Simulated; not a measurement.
Rn LXXXI, configuration [He] 2s2 2p2 (the NIST ground configuration).

Calculated with a radial shooting solver on a logarithmic mesh with Libxc functionals: scalar-relativistic Kohn-Sham, LDA (Slater exchange, VWN5 correlation), spin-polarised, spherical densities, finite nucleus; open shells are filled with parallel spins first (spin-orbit coupling, left out, can overturn this in heavy ions); Fermi nuclear charge, rms radius 5.6915 fm.

Energy parts (eV):
total: -328548.74
kinetic: 405974.65
electron-nucleus: -743344.67
Hartree: 11541.99
exchange-correlation: -2720.71

Orbitals (lengths in bohr, moments of r in powers of bohr; <r^-3> diverges for s and p1/2):
| orbital | occ. | eigenvalue (eV) | <r^-3> | <r> | <1/r> |
|---|---|---|---|---|---|
| 1s up | 1 | -108318.3 | - | 0.01502 | 109.3 |
| 1s down | 1 | -108265.9 | - | 0.01501 | 109.4 |
| 2s up | 1 | -26640.24 | - | 0.06141 | 26.59 |
| 2s down | 1 | -26555.25 | - | 0.06149 | 26.54 |
| 2p up | 2 | -24063.88 | 38900 | 0.05570 | 22.95 |
| 2p down | 0 | -23966.73 | 38800 | 0.05580 | 22.92 |

The highest occupied level is 2p up at -24064 eV. The spin density at the nucleus is -568 e/bohr^3 (1s -1454, 2s 887). Spin moment in Bohr magnetons: 2. The density falls to 0.001 e/bohr^3 at r = 0.26 bohr. The electron density at the nucleus is 3.968e+06 e/bohr^3 (large components only). For comparison, the ionisation energy in NIST's Atomic Spectra Database is 26310 eV (theoretical). In exact Kohn-Sham theory the highest level is minus the ionisation energy, but local and semilocal functionals leave it too shallow, through self-interaction and a potential that decays too fast; potentials with the right tail come closer.

The run behind this took 0.06 s of wall time on one thread (processor not recorded).
